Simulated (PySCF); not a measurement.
## Telling isomers of C₆H₇F₃NP apart by NMR

PySCF 2.14 calculation with NMR shieldings at PBE0/pcSseg-1/GIAO and geometry: GFN2-xTB; one averaged value for each set of equivalent atoms, isolated molecule, one conformer, non-relativistic Hamiltonian.

Referencing at the same level of theory: $^{1}$H, $^{13}$C against TMS. Splittings of carbon signals by F and P are missing where no couplings were computed. Where no couplings were computed, multiplicities follow the n + 1 count of equivalent neighbours, and m marks all less simple cases (inequivalent or close neighbours, rings, F or P nearby). Shifts are as computed. Against solution values, carbons near 30 ppm lie about +3 ppm off and those near 130 ppm about +5 ppm. Of 1211 compounds with measured shifts, 218 miss one by over three times the rms of a fit or turn the order of signals round; such compounds aren't used in these exercises.

(1) Tabulate the signals of `CCn1cpc(C(F)(F)F)c1`, `CP(n1cccc1)C(F)(F)F` and their relative energies.

(2) What is the quickest way to tell CCn1cpc(C(F)(F)F)c1 from CP(n1cccc1)C(F)(F)F?

Answers

(1) 
```json
{"SMILES": "CCn1cpc(C(F)(F)F)c1", "carbon types": "2×C 2×CH 1×CH2 1×CH3", "δC": "159.4, 147.0, 134.6, 134.2, 51.1, 21.6", "δH": "7.93 (m, 1H), 7.77 (m, 1H), 4.12 (q, 2H), 1.50 (t, 3H)", "E rel. (kcal/mol)": "0.0"}
{"SMILES": "CP(n1cccc1)C(F)(F)F", "carbon types": "1×C 4×CH 1×CH3", "δC": "139.6, 129.4, 118.9, 13.9", "δH": "7.07 (m, 2H), 6.64 (m, 2H), 1.85 (m, 3H)", "E rel. (kcal/mol)": "9.1"}
```

Energies are electronic energies at PBE0/pcSseg-1 on these geometries, without zero-point or thermal terms, each for the one conformer computed, which needn't be the lowest.

(2) Count the carbon signals: 6 against 4. The first has an sp3 CH2 bonded to N at 51.1 ppm, the second an aromatic CH at 118.9 ppm. Their most deshielded carbons lie at 159.4 and 139.6 ppm. In the proton spectra the most deshielded non-exchanging signals are 7.93 (m, 1H) and 7.07 (m, 2H).

Of two timed runs behind this (PBE0/pcSseg-1 NMR shielding; inputs of 18 atoms), the shorter needed 68 s of wall time and the longer 3.1 min, on one thread (processor not recorded).
